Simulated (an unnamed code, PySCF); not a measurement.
Ga(F)(Cl)2(OH2) (Cl2FGaH2O), SMILES O.[F][Ga]([Cl])[Cl] (of its parts, which are bonded in the computed structure), neutral, multiplicity 1. Atoms are numbered in the order given.

```xyz
7

Ga     0.1786    -0.1126    -0.1178
F      1.6588    -1.0698    -0.2694
Cl    -0.1802     0.7752     1.8226
Cl    -0.6134     0.7758    -1.9001
O     -0.8529    -1.8905     0.2214
H     -1.1908    -1.8921     1.1334
H     -0.1410    -2.5551     0.1857
```

The structure is a stationary point at B3LYP-D3(BJ)/def2-SVP. The structure was generated by enumeration; whether it is a known compound was not checked.

Two levels are set side by side: PBE-D3(BJ)/def2-SVP (unnamed code) and B3LYP-D3(BJ)/def2-SVP (unnamed code). Each level has its own optimised geometry; the coordinates shown are those of the second. Frequencies come from the Hessian of PySCF at each geometry. Differences are taken from unrounded values.

| quantity | B3LYP-D3(BJ) |
|---|---|
| mean bond length (Å) | 1.684 |
| bond Ga1–F2 (Å) | 1.769 |
| bond Ga1–Cl3 (Å) | 2.164 |
| bond Ga1–Cl4 (Å) | 2.143 |
| bond Ga1–O5 (Å) | 2.083 |
| bond O5–H6 (Å) | 0.973 |
| bond O5–H7 (Å) | 0.975 |
| highest harmonic wavenumber (cm⁻¹) | 3810 |
| mean harmonic wavenumber (cm⁻¹) | 878 |
| zero-point energy (kcal/mol) | 18.82 |

**Question.** What does PBE-D3(BJ) give, and how far is it from B3LYP-D3(BJ)? (Estimate from the structure and the level; the computed values follow.)

**Answer.** 
```csv
quantity,PBE-D3(BJ),PBE-D3(BJ) minus B3LYP-D3(BJ)
mean bond length (Å),1.694,0.010
bond Ga1–F2 (Å),1.785,0.016
bond Ga1–Cl3 (Å),2.169,0.005
bond Ga1–Cl4 (Å),2.145,0.002
bond Ga1–O5 (Å),2.100,0.017
bond O5–H6 (Å),0.982,0.009
bond O5–H7 (Å),0.985,0.011
highest harmonic wavenumber (cm⁻¹),3682,-128
mean harmonic wavenumber (cm⁻¹),856,-22
zero-point energy (kcal/mol),18.36,-0.46
```

GGA bonds tend to be longer and softer than those of functionals with exact exchange. Differences between two approximate levels are no errors against the true value.
